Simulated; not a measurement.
Harmonic frequencies (cm⁻¹) at PBE0-D4/def2-TZVP from the program: 73, 79, 129, 150, 153, 227, 258, 266, 301, 346, 589, 692, 1022, 1095, 1120, 1161, 1243, 1317, 1445, 1469, 1471, 1480, 1499, 1519, 2991, 2995, 3033, 3042, 3120, 3127.

Each molecule was computed in one conformer, which needn't be the lowest.

Problem. Which molecule is it?
A. `C[O][GaH][OH]`
B. `C[O][Ga]([CH3])[NH2]`
C. `C[N](C)[Ga]([F])[Br]`
D. `CC[O][GaH2]`

Solution. C.

Wall-clock times of runs on species here: PBE0-D4/def2-TZVP vibrational analysis (4 runs), 2 to 3.2 min each. They ran on 2 to 4 threads of AMD EPYC 7R13 (where recorded), plus one NVIDIA H100 GPU for 3 of the runs. Some shared hosts and GPUs; development build.
